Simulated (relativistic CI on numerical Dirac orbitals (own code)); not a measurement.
Radial Dirac CI calculation of Sb12+.

Command:

```sh
python run_levels.py task.json out
```

Input:

```
atom Sb  Z=51  charge=12  electrons=39
nucleus A=121  rms_radius_fm=4.6802
hamiltonian dirac-coulomb  breit=on  qed=on  c_scale=1
orbitals kli  potential=per-configuration
slater_scale 1.2
correlation none
mixing on
grid step=0.03 r_max=11.5
scf mixing=0.4 start=thomas-fermi max_iterations=150 tolerance=2e-08 node_fill=0.05
configurations
  [Kr] 4d3
end
```

Output:

```
SCF 1: [Kr] 4d3
 iter      energy (Ha)   residual   last orbital (Ha)
    1     -6416.750452   2.88e+00     -7.49199
    2     -6430.096413   1.10e+00     -8.62877
    3     -6432.639734   6.49e-02     -9.63379
    4     -6432.667895   3.21e-02     -9.69833
    5     -6432.670455   9.23e-03     -9.66197
    6     -6432.670623   3.43e-04     -9.63547
    7     -6432.670620   3.65e-05     -9.63546
    8     -6432.670620   4.63e-07     -9.63549
    9     -6432.670620   6.34e-07     -9.63549
   10     -6432.670620   8.34e-09     -9.63549
orbital energies (Ha): 3p3/2 -36.7550  3d3/2 -28.9287  3d5/2 -28.5694  4s -14.2837  4p1/2 -12.6943  4p3/2 -12.3228  4d3/2 -9.7022  4d5/2 -9.6355
configuration averages (Ha): Dirac-Coulomb, Breit, QED
  4d3                          -6432.670620    4.727258    3.158434
levels: no., configuration, term, J, E (cm-1), weight
   1 4d3                    4F   3/2              0.0  0.94
   2 4d3                    4F   5/2           6232.2  0.98
   3 4d3                    4F   7/2          12874.2  0.97
   4 4d3                    4F   9/2          19156.9  0.89
   5 4d3                    4P   3/2          31656.6  0.64
   6 4d3                    4P   1/2          33573.3  0.84
   7 4d3                    2G   7/2          40056.9  0.95
   8 4d3                    2H   9/2          41511.9  0.50
   9 4d3                    4P   5/2          42668.4  0.96
  10 4d3                    2D   3/2          49702.5  0.51
  11 4d3                    2P   1/2          52555.4  0.84
  12 4d3                    2H   11/2         55885.9  1.00
  13 4d3                    2H   9/2          58673.2  0.49
  14 4d3                    2D   5/2          61522.4  0.95
lowest total energy -6425.015173 Ha
end: converged
```

Against the reference input this run has: Slater scale 1.2, grid step 0.03, start potential thomas-fermi. The reference run ends at -6424.989807 Ha with Breit and QED terms.
